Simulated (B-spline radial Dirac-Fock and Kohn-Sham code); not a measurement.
# Relativistic shifts of the levels of Fr³³⁺

System: Fr³³⁺ in the configuration [Kr] 4d10 4f8.

Both columns are ΔSCF binding energies of the configuration average from a radial B-spline solver: non-relativistic Hartree-Fock with a point nucleus, and Dirac-Fock with a finite nucleus and the Coulomb interaction alone, averaged over the two j levels with weights 2j+1.

| shell | Hartree-Fock (eV) | Dirac-Fock (eV) | shift (eV) | shift (%) |
| --- | --- | --- | --- | --- |
| 1s | 91115.9 | 102912.8 | +11796.94 | +12.95 |
| 2s | 16666.0 | 19895.3 | +3229.27 | +19.38 |
| 2p | 16104.9 | 17217.3 | +1112.32 | +6.91 |
| 3s | 4987.8 | 5824.6 | +836.73 | +16.78 |
| 3p | 4719.1 | 5046.1 | +327.01 | +6.93 |
| 3d | 4224.5 | 4210.6 | -13.93 | -0.33 |
| 4s | 1981.7 | 2229.7 | +247.94 | +12.51 |
| 4p | 1857.8 | 1957.5 | +99.67 | +5.36 |
| 4d | 1630.1 | 1633.7 | +3.59 | +0.22 |
| 4f | 1336.5 | 1318.2 | -18.29 | -1.37 |

Relativity binds 1s, 2s, 2p, 3s, 3p, 4s, 4p, 4d more strongly, among those listed most of all 2s in relative terms, and 3d, 4f more weakly, because the contracted s and p shells screen the nucleus better.

Values without a named source are computed, but for edge energies of neutral atoms, which are taken from tables.
